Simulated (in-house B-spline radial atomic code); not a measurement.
Binding energies in No⁺

NIST's tabulated ground configuration is [Rn] 5f14 7s1; each binding energy is the energy of the ion with one electron taken from that subshell, relaxed, less that of the parent. Method: Dirac-Hartree-Fock, average of configuration, Fermi nucleus of rms radius 5.89892 fm. Calculated with a B-spline radial code for spherical atoms. Energies include first-order Breit, QED and recoil terms.

| subshell | X-ray name | binding energy (eV) | -ε (eV) | relaxation (eV) |
| --- | --- | --- | --- | --- |
| 2p1/2 | L2 | 28267.6 | 28507.0 | 79.0 |
| 2p3/2 | L3 | 21861.8 | 22014.9 | 70.4 |
| 3p1/2 | M2 | 7250 | 7329.4 | 45.1 |
| 3p3/2 | M3 | 5723.2 | 5780.6 | 40.3 |
| 3d3/2 | M4 | 5041.9 | 5098.9 | 44.5 |
| 3d5/2 | M5 | 4756.3 | 4808.0 | 43.0 |
| 4p1/2 | N2 | 1906.4 | 1937.9 | 23.0 |
| 4p3/2 | N3 | 1484.9 | 1509.1 | 20.4 |
| 4d3/2 | N4 | 1160.1 | 1183.2 | 21.0 |
| 4d5/2 | N5 | 1086.1 | 1107.6 | 20.3 |
| 4f5/2 | N6 | 656.9 | 678.5 | 21.5 |
| 4f7/2 | N7 | 636.7 | 657.4 | 21.1 |
| 5p1/2 | O2 | 417.1 | 429.6 | 10.5 |
| 5p3/2 | O3 | 308.4 | 317.9 | 8.8 |
| 5d3/2 | O4 | 178.5 | 186.6 | 7.8 |
| 5d5/2 | O5 | 162.2 | 169.6 | 7.3 |
| 6p1/2 | P2 | 51.15 | 53.72 | 2.24 |
| 6p3/2 | P3 | 33.75 | 35.22 | 1.39 |
| 5f5/2 | - | 17.66 | 22.13 | 4.61 |
| 5f7/2 | - | 15.4 | 19.49 | 4.27 |
| 7s | - | 11.83 | 11.92 | 0.05 |

Relaxation = -ε minus the binding energy without Breit, QED and recoil terms.

Emission lines follow as differences of binding energies, with λ = 12398.42 eV·Å / E:

```
 line          holes  energy (eV)  wavelength (Å)
L3-M5  2p3/2 → 3d5/2      17105.5         0.72482
L2-M4  2p1/2 → 3d3/2      23225.7         0.53382
L2-N4  2p1/2 → 4d3/2      27107.5         0.45738
M5-N7  3d5/2 → 4f7/2       4119.6          3.0096
M4-N6  3d3/2 → 4f5/2       4385.0          2.8275
```

(1) What does it cost to remove both a 2p3/2 and a 5p1/2 electron?

(2) What does it cost to remove both a 4p3/2 and a 4d3/2 electron?

## Answers

(1) 22308 eV, which is 28.77 eV more than the two single binding energies together.

(2) 2683 eV, which is 38.06 eV more than the two single binding energies together.

Cost: 40 timed runs behind this took 2.3 to 4 s of wall time each (median 2.9 s), on one thread (processor not recorded).
